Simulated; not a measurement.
Results of a calculation; reference values are marked as such.
All-electron atom: the palladium ion Pd5+ in [Kr] 4d5.

Level of theory: scalar-relativistic Kohn-Sham, MS2 meta-GGA, spin-polarised, spherical densities, finite nucleus; open shells are filled with parallel spins first (spin-orbit coupling, left out, can overturn this in heavy ions); meta-GGA in the generalised Kohn-Sham scheme; Fermi nuclear charge, rms radius 4.5318 fm (a radial shooting solver on a logarithmic mesh with Libxc functionals).

Energy parts (hartree):
total: -5039.42843
kinetic: 5227.66565
electron-nucleus: -12059.77295
Hartree: 1934.05229
exchange-correlation: -141.37342

Orbitals (lengths in bohr, moments of r in powers of bohr; r(90%) holds 90 % of the orbital's charge):
1s up: occ. 1; eigenvalue (hartree) -892.0282; <1/r> 48.25; r(90%) 0.0571
1s down: occ. 1; eigenvalue (hartree) -892.0270; <1/r> 48.25; r(90%) 0.0571
2s up: occ. 1; eigenvalue (hartree) -133.0073; <1/r> 10.96; r(90%) 0.213
2s down: occ. 1; eigenvalue (hartree) -132.9777; <1/r> 10.96; r(90%) 0.213
2p up: occ. 3; eigenvalue (hartree) -119.3743; <1/r> 10.58; r(90%) 0.196
2p down: occ. 3; eigenvalue (hartree) -119.3483; <1/r> 10.58; r(90%) 0.196
3s up: occ. 1; eigenvalue (hartree) -26.52596; <1/r> 3.839; r(90%) 0.557
3s down: occ. 1; eigenvalue (hartree) -26.51949; <1/r> 3.838; r(90%) 0.556
3p up: occ. 3; eigenvalue (hartree) -22.01269; <1/r> 3.650; r(90%) 0.569
3p down: occ. 3; eigenvalue (hartree) -21.99579; <1/r> 3.649; r(90%) 0.568
3d up: occ. 5; eigenvalue (hartree) -14.92072; <1/r> 3.419; r(90%) 0.566
3d down: occ. 5; eigenvalue (hartree) -14.87966; <1/r> 3.419; r(90%) 0.565
4s up: occ. 1; eigenvalue (hartree) -6.08422; <1/r> 1.470; r(90%) 1.34
4s down: occ. 1; eigenvalue (hartree) -5.88807; <1/r> 1.479; r(90%) 1.34
4p up: occ. 3; eigenvalue (hartree) -4.75906; <1/r> 1.342; r(90%) 1.46
4p down: occ. 3; eigenvalue (hartree) -4.54962; <1/r> 1.350; r(90%) 1.46
4d up: occ. 5; eigenvalue (hartree) -2.79812; <1/r> 1.096; r(90%) 1.81
4d down: occ. 0; eigenvalue (hartree) -2.57432; <1/r> 1.094; r(90%) 1.84
5s up: occ. 0; eigenvalue (hartree) -1.98447; <1/r> 0.6189; r(90%) 2.99
5s down: occ. 0; eigenvalue (hartree) -1.85345; <1/r> 0.5947; r(90%) 3.08
5p up: occ. 0; eigenvalue (hartree) -1.63318; <1/r> 0.5495; r(90%) 3.35
5d up: occ. 0; eigenvalue (hartree) -1.13354; <1/r> 0.4445; r(90%) 4.22
4f up: occ. 0; eigenvalue (hartree) -1.10954; <1/r> 0.5840; r(90%) 3.34

The highest occupied level is 4d up at -76.141 eV. The density falls to 0.001 e/bohr^3 at r = 2.75 bohr. Spin moment in Bohr magnetons: 5. The spin density at the nucleus is -5.637 e/bohr^3 (1s -0.301, 2s -3.354, 3s 1.498, 4s -3.480). The electron density at the nucleus is 1.36e+05 e/bohr^3 (large components only). Summed over all electrons, <r^2> = 20.04 bohr^2, which gives a Langevin (diamagnetic) susceptibility term of -15.9 x 10^-6 cm^3/mol. For comparison, the ionisation energy in NIST's Atomic Spectra Database is 84 eV (theoretical). In exact Kohn-Sham theory the highest level is minus the ionisation energy, but local and semilocal functionals leave it too shallow, through self-interaction and a potential that decays too fast; potentials with the right tail come closer.

Timing: the calculation behind this took 0.23 s (wall time) on one thread (processor not recorded).
